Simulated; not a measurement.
Species: Db III. Configuration: [Rn] 5f14 6d2 7s1 (the NIST ground configuration).

Calculated with a radial shooting solver on a logarithmic mesh with Libxc functionals: Dirac Kohn-Sham, PBE, spin-unpolarised, spherical densities, point nucleus; open shells are shared between the two j in proportion to 2j + 1; speed of light set to 13703.6 atomic units (100 times the physical value, a model run).

Energy parts (eV):
total: -955937.47
kinetic: 955788.13
electron-nucleus: -2266405.90
Hartree: 369399.76
exchange-correlation: -14719.47

Orbitals (lengths in bohr, moments of r in powers of bohr; <r^-3> diverges for s and p1/2; r(max) is where P^2 peaks):
orbital,occ.,eigenvalue (eV),r(max),<r^-3>,<r^4>,<r^2>
1s1/2,2,-132206.2,0.009558,-,1.923e-07,0.0002765
2s1/2,2,-23564.79,0.05153,-,0.00002944,0.004203
2p1/2,2,-22901.32,0.03981,-,0.00001810,0.003075
2p3/2,4,-22900.85,0.03981,42520,0.00001811,0.003075
3s1/2,2,-6211.799,0.1381,-,0.0009084,0.02482
3p1/2,2,-5877.442,0.1290,-,0.0007773,0.02249
3p3/2,4,-5877.331,0.1290,9902,0.0007773,0.02249
3d3/2,4,-5252.401,0.1000,1829,0.0004822,0.01681
3d5/2,6,-5252.369,0.1000,1829,0.0004822,0.01681
4s1/2,2,-1689.304,0.2961,-,0.01593,0.1065
4p1/2,2,-1527.615,0.2918,-,0.01593,0.1054
4p3/2,4,-1527.585,0.2918,2728,0.01593,0.1054
4d3/2,4,-1224.161,0.2778,471.2,0.01544,0.1013
4d5/2,6,-1224.153,0.2778,471.2,0.01544,0.1013
4f5/2,6,-798.0222,0.2298,130.3,0.01319,0.08842
4f7/2,8,-798.0196,0.2298,130.3,0.01319,0.08842
5s1/2,2,-393.8061,0.5883,-,0.2454,0.4202
5p1/2,2,-325.8072,0.6000,-,0.2834,0.4478
5p3/2,4,-325.7991,0.6000,723.9,0.2834,0.4478
5d3/2,4,-203.7291,0.6267,108.7,0.4056,0.5232
5d5/2,6,-203.7273,0.6267,108.7,0.4056,0.5232
5f5/2,6,-54.1219,0.6975,19.65,1.284,0.8434
5f7/2,8,-54.1215,0.6975,19.65,1.284,0.8434
6s1/2,2,-69.5253,1.241,-,6.089,2.063
6p1/2,2,-49.6872,1.343,-,9.545,2.542
6p3/2,4,-49.6860,1.343,114.4,9.546,2.542
6d3/2,0.8,-20.8606,1.701,9.523,39.54,4.899
6d5/2,1.2,-20.8604,1.701,9.523,39.54,4.899
7s1/2,1,-16.6126,2.999,-,211.3,12.18

The highest occupied level is 7s1/2 at -16.613 eV. The density falls to 0.001 e/bohr^3 at r = 4.34 bohr.

The run behind this needed 0.24 s (wall time) on one thread (processor not recorded).
